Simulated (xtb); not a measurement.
xtb input (GFN1-xTB):

```bash
xtb mol.xyz --gfn 1 --sp --chrg -1 --uhf 1
```
mol.xyz:
```
3

Zr    -0.11279626    -0.20715239    -0.17930792
O      1.39872802     0.73811048    -0.50865874
O     -0.83474674     0.29765149     1.40519833
```

Output:

```
-----------------------------------------------------------
     |                   =====================                   |
     |                           x T B                           |
     |                   =====================                   |
     |                         S. Grimme                         |
     |          Mulliken Center for Theoretical Chemistry        |
     |                    University of Bonn                     |
      -----------------------------------------------------------

   xtb is free software: you can redistribute it and/or modify it under
   the terms of the GNU Lesser General Public License as published by
   the Free Software Foundation, either version 3 of the License, or
   (at your option) any later version.

   xtb is distributed in the hope that it will be useful,
   but WITHOUT ANY WARRANTY; without even the implied warranty of
   MERCHANTABILITY or FITNESS FOR A PARTICULAR PURPOSE.  See the
   GNU Lesser General Public License for more details.

   Cite this work as:
   * C. Bannwarth, E. Caldeweyher, S. Ehlert, A. Hansen, P. Pracht,
     J. Seibert, S. Spicher, S. Grimme, WIREs Comput. Mol. Sci., 2020, 11,
     e01493. DOI: 10.1002/wcms.1493

   for GFN2-xTB:
   * C. Bannwarth, S. Ehlert and S. Grimme., J. Chem. Theory Comput., 2019,
     15, 1652-1671. DOI: 10.1021/acs.jctc.8b01176
   for GFN1-xTB:
   * S. Grimme, C. Bannwarth, P. Shushkov, J. Chem. Theory Comput., 2017,
     13, 1989-2009. DOI: 10.1021/acs.jctc.7b00118
   for GFN0-xTB:
   * P. Pracht, E. Caldeweyher, S. Ehlert, S. Grimme, ChemRxiv, 2019, preprint.
     DOI: 10.26434/chemrxiv.8326202.v1
   for GFN-FF:
   * S. Spicher and S. Grimme, Angew. Chem. Int. Ed., 2020, 59, 15665-15673.
     DOI: 10.1002/anie.202004239

   for ALPB and GBSA implicit solvation:
   * S. Ehlert, M. Stahn, S. Spicher, S. Grimme, J. Chem. Theory Comput.,
     2021, 17, 4250-4261. DOI: 10.1021/acs.jctc.1c00471

   for ddCOSMO and CPCM-X implicit solvation:
   * M. Stahn, S. Ehlert, S. Grimme, J. Phys. Chem. A,
     2023, XX, XXXX-XXXX. DOI: 10.1021/acs.jpca.3c04382

   for DFT-D4:
   * E. Caldeweyher, C. Bannwarth and S. Grimme, J. Chem. Phys., 2017,
     147, 034112. DOI: 10.1063/1.4993215
   * E. Caldeweyher, S. Ehlert, A. Hansen, H. Neugebauer, S. Spicher,
     C. Bannwarth and S. Grimme, J. Chem. Phys., 2019, 150, 154122.
     DOI: 10.1063/1.5090222
   * E. Caldeweyher, J.-M. Mewes, S. Ehlert and S. Grimme, Phys. Chem. Chem. Phys.
     2020, 22, 8499-8512. DOI: 10.1039/D0CP00502A

   for sTDA-xTB:
   * S. Grimme and C. Bannwarth, J. Chem. Phys., 2016, 145, 054103.
     DOI: 10.1063/1.4959605

   in the mass-spec context:
   * V. Asgeirsson, C. Bauer and S. Grimme, Chem. Sci., 2017, 8, 4879.
     DOI: 10.1039/c7sc00601b
   * J. Koopman and S. Grimme, ACS Omega 2019, 4, 12, 15120-15133.
     DOI: 10.1021/acsomega.9b02011

   for metadynamics refer to:
   * S. Grimme, J. Chem. Theory Comput., 2019, 155, 2847-2862
     DOI: 10.1021/acs.jctc.9b00143

   for SPH calculations refer to:
   * S. Spicher and S. Grimme, J. Chem. Theory Comput., 2021, 17, 1701-1714
     DOI: 10.1021/acs.jctc.0c01306

   for ONIOM refer to:
   * C. Plett, A. Katbashev, S. Ehlert, S. Grimme, M. Bursch,
     Phys. Chem. Chem. Phys., 2023, 25, 17860-17868. DOI: 10.1039/D3CP02178E

   for DIPRO refer to:
   * J. Kohn, N. Gildemeister, S. Grimme, D. Fazzi, A. Hansen,
     J. Chem. Phys., 2023, just accepted.

   for PTB refer to:
   * S. Grimme, M. Mueller, A. Hansen, J. Chem. Phys., 2023, 158, 124111.
     DOI: 10.1063/5.0137838

   with help from (in alphabetical order)
   P. Atkinson, C. Bannwarth, F. Bohle, G. Brandenburg, E. Caldeweyher
   M. Checinski, S. Dohm, S. Ehlert, S. Ehrlich, I. Gerasimov, C. Hölzer
   A. Katbashev, J. Kohn, J. Koopman, C. Lavigne, S. Lehtola, F. März, M. Müller,
   F. Musil, H. Neugebauer, J. Pisarek, C. Plett, P. Pracht, F. Pultar,
   J. Seibert, P. Shushkov, S. Spicher, M. Stahn, M. Steiner, T. Strunk,
   J. Stückrath, T. Rose, and J. Unsleber

   ID    Z sym.   atoms
    1   40 Zr     1
    2    8 O      2, 3

           -------------------------------------------------
          |                Calculation Setup                |
           -------------------------------------------------

           -------------------------------------------------
          |                 G F N 1 - x T B                 |
           -------------------------------------------------

        Reference                      10.1021/acs.jctc.7b00118
      * Hamiltonian:
        H0-scaling (s, p, d)           1.850000    2.250000    2.000000
        zeta-weighting                 0.000000
      * Dispersion:
        s8                             2.400000
        a1                             0.630000
        a2                             5.000000
        s9                             0.000000
      * Repulsion:
        kExp                           1.500000
        rExp                           1.000000
      * Coulomb:
        alpha                          2.000000
        third order                    atomic
        anisotropic                    false
      * Halogen bond correction:
        rad-scale                      1.300000
        damping                        0.440000

          ...................................................
          :                      SETUP                      :
          :.................................................:
          :  # basis functions                  18          :
          :  # atomic orbitals                  17          :
          :  # shells                            7          :
          :  # electrons                        17          :
          :  # halogen bonds                     0          :
          :  max. iterations                   250          :
          :  Hamiltonian                  GFN1-xTB          :
          :  restarted?                      false          :
          :  GBSA solvation                  false          :
          :  PC potential                    false          :
          :  electronic temp.          300.0000000     K    :
          :  accuracy                    1.0000000          :
          :  -> integral cutoff          0.2500000E+02      :
          :  -> integral neglect         0.1000000E-07      :
          :  -> SCF convergence          0.1000000E-05 Eh   :
          :  -> wf. convergence          0.2000000E-04 e    :
          :  Broyden damping             0.4000000          :
          :  net charge                         -1          :
          :  unpaired electrons                  1          :
          ...................................................

 iter      E             dE          RMSdq      gap      omega  full diag
   1    -10.4302841 -0.104303E+02  0.199E+01    0.24       0.0  T
   2    -10.6874043 -0.257120E+00  0.137E+01    0.05       1.0  T
   3    -10.9349404 -0.247536E+00  0.792E+00    0.06       1.0  T
   4    -10.2163506  0.718590E+00  0.227E+01    0.29       1.0  T
   5    -11.0064339 -0.790083E+00  0.144E+00    0.07       1.0  T
   6    -10.9893359  0.170980E-01  0.290E+00    0.06       1.0  T
   7    -11.0007334 -0.113975E-01  0.196E+00    0.07       1.0  T
   8    -11.0053224 -0.458906E-02  0.132E+00    0.07       1.0  T
   9    -11.0083704 -0.304797E-02  0.612E-01    0.07       1.0  T
  10    -11.0089974 -0.627023E-03  0.269E-01    0.07       1.0  T
  11    -11.0091281 -0.130628E-03  0.596E-02    0.07       1.0  T
  12    -11.0091333 -0.525680E-05  0.361E-03    0.07      16.0  T
  13    -11.0091333 -0.366081E-07  0.160E-03    0.07      36.0  T
  14    -11.0091334 -0.568713E-08  0.530E-07    0.07  100000.0  T
  15    -11.0091334  0.000000E+00  0.676E-08    0.07  100000.0  T

   *** convergence criteria satisfied after 15 iterations ***

         #    Occupation            Energy/Eh            Energy/eV
      -------------------------------------------------------------
         1        2.0000           -0.4666418             -12.6980
       ...           ...                  ...                  ...
         3        2.0000           -0.2312682              -6.2931
         4        2.0000           -0.2299194              -6.2564
         5        2.0000           -0.2106306              -5.7315
         6        2.0000           -0.2078866              -5.6569
         7        2.0000           -0.2006853              -5.4609
         8        2.0000           -0.1939153              -5.2767
         9        0.8090           -0.0744716              -2.0265 (HOMO)
        10        0.1910           -0.0717287              -1.9518 (LUMO)
        11                         -0.0518467              -1.4108
        12                         -0.0479494              -1.3048
        13                         -0.0000965              -0.0026
        14                          0.0952052               2.5907
       ...                                ...                  ...
        17                          0.6489515              17.6589
      -------------------------------------------------------------
                  HL-Gap            0.0027428 Eh            0.0746 eV
             Fermi-level           -0.1036468 Eh           -2.8204 eV

 SCC (total)                   0 d,  0 h,  0 min,  0.005 sec
 SCC setup                      ...        0 min,  0.000 sec (  2.673%)
 Dispersion                     ...        0 min,  0.000 sec (  0.956%)
 classical contributions        ...        0 min,  0.000 sec (  0.641%)
 integral evaluation            ...        0 min,  0.001 sec ( 22.097%)
 iterations                     ...        0 min,  0.002 sec ( 45.999%)
 molecular gradient             ...        0 min,  0.001 sec ( 24.784%)
 printout                       ...        0 min,  0.000 sec (  2.542%)

         :::::::::::::::::::::::::::::::::::::::::::::::::::::
         ::                     SUMMARY                     ::
         :::::::::::::::::::::::::::::::::::::::::::::::::::::
         :: total energy             -10.960703786567 Eh    ::
         :: gradient norm              0.039792434064 Eh/a0 ::
         :: HOMO-LUMO gap              0.074636479478 eV    ::
         ::.................................................::
         :: SCC energy               -11.009133354798 Eh    ::
         :: -> electrostatic           0.303502598517 Eh    ::
         :: repulsion energy           0.048940661185 Eh    ::
         :: dispersion energy         -0.000511092955 Eh    ::
         :: halogen bond corr.         0.000000000000 Eh    ::
         :: add. restraining           0.000000000000 Eh    ::
         :: total charge              -1.000000000196 e     ::
         :::::::::::::::::::::::::::::::::::::::::::::::::::::

           -------------------------------------------------
          |                Property Printout                |
           -------------------------------------------------

    * Orbital Energies and Occupations

         #    Occupation            Energy/Eh            Energy/eV
      -------------------------------------------------------------
         1        2.0000           -0.4666418             -12.6980
         2        2.0000           -0.4575573             -12.4508
         3        2.0000           -0.2312682              -6.2931
         4        2.0000           -0.2299194              -6.2564
         5        2.0000           -0.2106306              -5.7315
         6        2.0000           -0.2078866              -5.6569
         7        2.0000           -0.2006853              -5.4609
         8        2.0000           -0.1939153              -5.2767
         9        0.8090           -0.0744716              -2.0265 (HOMO)
        10        0.1910           -0.0717287              -1.9518 (LUMO)
        11                         -0.0518467              -1.4108
Note: The following floating-point exceptions are signalling: IEEE_DENORMAL
normal termination of xtb
        12                         -0.0479494              -1.3048
        13                         -0.0000965              -0.0026
        14                          0.0952052               2.5907
        15                          0.0954011               2.5960
        16                          0.4733514              12.8805
        17                          0.6489515              17.6589
      -------------------------------------------------------------
                  HL-Gap            0.0027428 Eh            0.0746 eV
             Fermi-level           -0.1036468 Eh           -2.8204 eV

  Mulliken/CM5 charges         n(s)   n(p)   n(d)
     1Zr    0.53650  1.04588   0.376  1.140  1.948
     2O    -0.76825 -1.02294   1.644  5.124  0.000
     3O    -0.76825 -1.02294   1.644  5.124  0.000

Wiberg/Mayer (AO) data.
largest (>0.10) Wiberg bond orders for each atom

 ---------------------------------------------------------------------------
     #   Z sym  total        # sym  WBO       # sym  WBO       # sym  WBO
 ---------------------------------------------------------------------------
     1  40 Zr   3.943 --     3 O    1.972     2 O    1.972
     2   8 O    2.064 --     1 Zr   1.972
     3   8 O    2.064 --     1 Zr   1.972
 ---------------------------------------------------------------------------

Topologies differ in total number of bonds
Writing topology from bond orders to xtbtopo.mol

 dipole moment from electron density (au)
     X       Y       Z
  -1.5246  -2.7999  -2.4236  total (Debye):   10.179

           -------------------------------------------------
          | TOTAL ENERGY              -10.960703786567 Eh   |
          | GRADIENT NORM               0.039792434064 Eh/α |
          | HOMO-LUMO GAP               0.074636479478 eV   |
           -------------------------------------------------

------------------------------------------------------------------------
------------------------------------------------------------------------
 total:
 SCF:
```
